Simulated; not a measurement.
# Cost against result

Saddle point of CH6AlNOS, singlet (CH₆AlNOS ([CH3][NH][Al]([OH])[SH]) → AlHSO ([OH][Al][S]) + CH₅N ([CH3][NH2]) (still joined by a long Al–N bond); bonds formed: N2–H5; bonds broken: S4–H5; bonds weakened to dative contacts: Al1–N2), PBE0-D4/def2-TZVP structure:

```
11
angstrom
Al -0.0269 -0.3452 1.3174
N -0.5801 0.3375 -0.3374
C 0.2525 0.2876 -1.5343
S 0.2139 1.5787 2.1233
H -0.3040 1.3858 0.5712
O 0.1196 -2.0047 1.5796
H -1.5646 0.3014 -0.5737
H 1.2866 0.5148 -1.2612
H -0.0639 1.0341 -2.2667
H 0.2410 -0.6956 -2.0145
H 0.4259 -2.3945 2.3964
```

Barriers are electronic and count from the start structure reached by relaxing down the imaginary mode.

Basis: as named in each row; cores frozen in the correlated methods. B3LYP uses VWN-RPA correlation. Extrapolation: Hartree–Fock as exp(−7.88 √X), correlation as X^−2.97.

Times are rough, for one single point on 8 threads of a shared host (Arm Neoverse V1).

The estimate by CCSD(T) at an estimated basis limit (MP2 extrapolated from triple and quadruple zeta, plus CCSD(T) − MP2 in triple zeta) is 128.2 kJ/mol.

```json
{"method": "HF", "basis": "STO-3G", "time (s)": "under 1", "barrier (kJ/mol)": "278.7", "method less estimate": "150.5"}
{"method": "PBE-D4", "basis": "STO-3G", "time (s)": "under 1", "barrier (kJ/mol)": "123.8", "method less estimate": "-4.5"}
{"method": "SPW92", "basis": "def2-SVP", "time (s)": "under 1", "barrier (kJ/mol)": "68.3", "method less estimate": "-59.9"}
{"method": "B3LYP-D4", "basis": "6-31G", "time (s)": "under 1", "barrier (kJ/mol)": "105.2", "method less estimate": "-23.0"}
{"method": "PBE-D4", "basis": "def2-SVP", "time (s)": "under 1", "barrier (kJ/mol)": "85.8", "method less estimate": "-42.4"}
{"method": "PBE0-D4", "basis": "def2-SVP", "time (s)": "under 1", "barrier (kJ/mol)": "103.3", "method less estimate": "-24.9"}
{"method": "SPW92", "basis": "def2-TZVPP", "time (s)": "under 1", "barrier (kJ/mol)": "80.1", "method less estimate": "-48.1"}
{"method": "PBE-D4", "basis": "def2-TZVPP", "time (s)": "1", "barrier (kJ/mol)": "95.9", "method less estimate": "-32.3"}
{"method": "BLYP-D4", "basis": "def2-TZVPP", "time (s)": "1", "barrier (kJ/mol)": "111.3", "method less estimate": "-16.9"}
{"method": "B3LYP-D4", "basis": "def2-TZVPP", "time (s)": "2", "barrier (kJ/mol)": "123.3", "method less estimate": "-4.9"}
{"method": "BHLYP-D4", "basis": "def2-TZVPP", "time (s)": "2", "barrier (kJ/mol)": "142.8", "method less estimate": "14.5"}
{"method": "PBE0-D4", "basis": "def2-TZVPP", "time (s)": "2", "barrier (kJ/mol)": "111.8", "method less estimate": "-16.4"}
{"method": "CAM-B3LYP-D4", "basis": "def2-TZVPP", "time (s)": "2", "barrier (kJ/mol)": "131.9", "method less estimate": "3.6"}
{"method": "CCSD(T)", "basis": "def2-SVP", "time (s)": "3", "barrier (kJ/mol)": "128.4", "method less estimate": "0.2"}
{"method": "wB97M-V", "basis": "def2-SVP", "time (s)": "3", "barrier (kJ/mol)": "118.6", "method less estimate": "-9.6"}
{"method": "r2SCAN-D4", "basis": "def2-TZVPP", "time (s)": "3", "barrier (kJ/mol)": "108.0", "method less estimate": "-20.2"}
{"method": "r2SCAN0-D4", "basis": "def2-TZVPP", "time (s)": "3", "barrier (kJ/mol)": "119.0", "method less estimate": "-9.2"}
{"method": "B2PLYP", "basis": "def2-TZVPP", "time (s)": "3", "barrier (kJ/mol)": "125.3", "method less estimate": "-2.9"}
{"method": "PBE-QIDH", "basis": "def2-TZVPP", "time (s)": "3", "barrier (kJ/mol)": "121.9", "method less estimate": "-6.3"}
{"method": "wB97X-V", "basis": "def2-TZVPP", "time (s)": "4", "barrier (kJ/mol)": "132.4", "method less estimate": "4.2"}
{"method": "RPA on PBE", "basis": "def2-TZVPP", "time (s)": "4", "barrier (kJ/mol)": "130.6", "method less estimate": "2.4"}
{"method": "B97M-V", "basis": "def2-TZVPP", "time (s)": "6", "barrier (kJ/mol)": "121.0", "method less estimate": "-7.3"}
{"method": "wB97M-V", "basis": "def2-TZVPP", "time (s)": "6", "barrier (kJ/mol)": "128.2", "method less estimate": "-0.1"}
{"method": "MP2", "basis": "def2-QZVPP", "time (s)": "14", "barrier (kJ/mol)": "120.0", "method less estimate": "-8.2"}
{"method": "CCSD(T)", "basis": "def2-TZVPP", "time (s)": "89", "barrier (kJ/mol)": "130.3", "method less estimate": "2.1"}
```

All methods are single points on the PBE0-D4 structures.

T1 diagnostic: at most 0.014.

Labels in which every atom is bracketed show which atoms are joined, not bond orders.
